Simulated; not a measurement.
Relaxations of different proposals for one formula. F5Si2, drawn as F[Si](F)[Si](F)(F)F. Multiplicity 2 throughout.

Atoms are numbered as in this geometry, which each start damages in one way:

```xyz
7

F      1.9686    -1.3991     0.3023
Si     1.3144    -0.1690    -0.4965
F      2.2087     1.0088     0.1408
Si    -0.8704     0.0631     0.0095
F     -1.6360    -0.3298     1.3488
F     -1.3142     1.5694    -0.2081
F     -1.6712    -0.7434    -1.0967
```
Charge 0, spin multiplicity 2.

A. bond Si4-F5 stretched by 1.4 A
B. positions of Si2 and F6 exchanged
C. positions of Si2 and F3 exchanged
D. all coordinates scaled by 0.88
E. all coordinates scaled by 1.25

**Question.** Say which proposals end with the intended bond graph after optimisation with PBE0/def2-TZVP, unrestricted as run.

**Answer.** A, C, D, E. The others end as: B → complex of F4Si2 + F (closest contact F···F 2.4 Å).

```csv
,first stationary point,ΔE (kcal/mol)
A,minimum,0.0
B,very flat minimum,124.3
C,minimum,0.0
D,minimum,0.0
E,minimum,0.0
```

ΔE is the electronic energy of the final structure above the lowest one found. Bonds are judged by distance (1.2 times the sum of covalent radii, 1.32 for bridging hydrogen, 1.5 where pieces are held stiffly; atoms across a flat four-ring of two O, N, S or halogen bridges, and doubly bridged s-block atoms, are not joined). An optimiser finds the nearest stationary point, so a lower structure may exist.
B: Which piece holds the spin is not read from the run.
B: Distances between the pieces and their soft modes are only loosely converged.
